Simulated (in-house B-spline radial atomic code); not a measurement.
## RPA and G0W0 on r2SCAN: Ra⁵⁺

Configuration [Xe] 4f14 5d10 6s2 6p3, highest spin, mean-field start r2SCAN. Computed with an all-electron radial atomic-structure program (B-spline basis): all electrons, scalar-relativistic (spin-free one-electron X2C), finite nucleus, each spin shell either full or empty, empty states to l = 9 with an (l + 1/2)⁻⁴ tail; G0W0 by contour deformation at full frequency.

Without the two-electron picture change, the correlation of inner shells comes somewhat too large for so heavy an element.

Spin-orbit coupling, left out, splits p levels strongly here.

Command:
```bash
python run_gw.py task.json out
```
Settings (radii: box in bohr, nucleus in fm):
```
Z                        88
electrons                83
configuration            [Xe] 4f14 5d10 6s2 6p3
hamiltonian              x2c
method                   r2scan
lmax                     9
rms_radius               5.7211
spin_polarised           True
box_radius               10.43
intervals                66
```

Cost of the run: 13 s on 1 thread of Arm Neoverse N1, on a shared host.

Energies (hartree):

```json
{"term": "mean-field total", "value": "-24976.02165"}
{"term": "Hartree-Fock functional on these orbitals", "value": "-24969.37739"}
{"term": "direct second order", "value": "-8.4556"}
{"term": "second-order exchange", "value": "2.0895"}
{"term": "SOSEX correction", "value": "1.9812"}
```

Task: What is the RPA correlation energy, and what remains with SOSEX?

Result: RPA gives -7.5106 hartree (-2.46 eV per electron); RPA + SOSEX gives -5.5294, and the second-order doubles -6.3661 hartree (no singles). RPA lacks exchange-type terms and so overcorrelates at short range.

Quasi-particle levels (eV):

```json
{"level": "6p up", "occupied": "yes", "mean field": "-63.24", "Σx - vxc": "-5.01", "Σc": "?", "QP weight": "?", "G0W0": "?"}
{"level": "6s down", "occupied": "yes", "mean field": "-80.23", "Σx - vxc": "-3.60", "Σc": "-2.85", "QP weight": "0.959", "G0W0": "-86.68"}
{"level": "5d down", "occupied": "yes", "mean field": "-120.27", "Σx - vxc": "-10.24", "Σc": "0.71", "QP weight": "0.900", "G0W0": "-129.79"}
{"level": "6p down", "occupied": "no", "mean field": "-58.64", "Σx - vxc": "6.50", "Σc": "-2.71", "QP weight": "0.953", "G0W0": "-54.85"}
```

G0W0 = mean field + (Σx - vxc) + Σc, with Σc (partial-wave tail included) taken at the quasi-particle energy. Only the outer levels were computed. Levels of low weight are left out.

Task: Where does G0W0 put 6p up?

Result: At -69.02 eV, with Σc = -0.78 eV and a quasi-particle weight of 0.953. The tabulated removal energy is 64 ± 2 eV (NIST, tabulated theory); the calculation leaves out spin-orbit coupling, Breit and QED terms, and what these don't explain is the method's own error.
